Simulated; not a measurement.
Vertical ionisation energy to the doublet of organics with oxygen, in eV, species as SMILES. Terms: non-relativistic; dispersion terms only where a functional's name holds one; open shells spin-unrestricted; six Cartesian d functions in 6-31G* and its kin unless marked 5d; spin-orbit terms left out; each state is the SCF solution reached for its charge and spin. Ab initio and DFT rows: single points at B3LYP-D3(BJ) geometries.

wB97M-V/def2-TZVPD is a level with limits of its own, not a measurement.

The rows were drawn at random among computed neutral closed-shell members with both values; the withheld row is one of them. Species whose geometry shows other bonds than their SMILES are left out. No case is left out for the size of its miss. Left out are saddle points of the reference geometry, anions that the best level run finds unbound, excited spin states, species near biochemistry, 298 K rows of species without real B3LYP wavenumbers, cases with under five habitual levels, runs that failed or that the program found above a lower state of the same kind, table entries that another table contradicts, and a share of species set aside by lot. Sets whose x spans too little, or whose line has r² under 0.6, are not shown.

```json
[
 {"case": "O=COCC", "PBE/6-31G* (x)": "10.20", "wB97M-V/def2-TZVPD (y)": "10.84"},
 {"case": "c1c(c1)=O", "PBE/6-31G* (x)": "9.25", "wB97M-V/def2-TZVPD (y)": "9.56"},
 {"case": "CCC=O", "PBE/6-31G* (x)": "9.54", "wB97M-V/def2-TZVPD (y)": "10.00"},
 {"case": "C(=O)C(C)C", "PBE/6-31G* (x)": "9.27", "wB97M-V/def2-TZVPD (y)": "9.82"},
 {"case": "CCCC=O", "PBE/6-31G* (x)": "9.31", "wB97M-V/def2-TZVPD (y)": "9.91"},
 {"case": "C(=C)CO", "PBE/6-31G* (x)": "9.33", "wB97M-V/def2-TZVPD (y)": "10.14"}
]
```

### Question
Fit y = a + b·x by least squares, and use it to estimate the value at wB97M-V/def2-TZVPD for C(C(O)=O)C, where PBE/6-31G* gives 10.07 eV.

### Answer
Means: x 9.4833, y 10.0450. Sums about the means: Sxx 0.67033, Sxy 0.7372. Slope b = Sxy/Sxx = 1.1, intercept a = mean y - b·mean x = -0.387; the rows scatter about the line by 0.151 (root mean square), r² = 0.86. A constant shift, the mean of y - x, would give 10.63 eV. Prediction for C(C(O)=O)C: 10.69 eV. The value at wB97M-V/def2-TZVPD is 10.65 eV, so the fit misses by +0.04 eV, against -0.58 eV without it. The fit is meant for species like these alone.
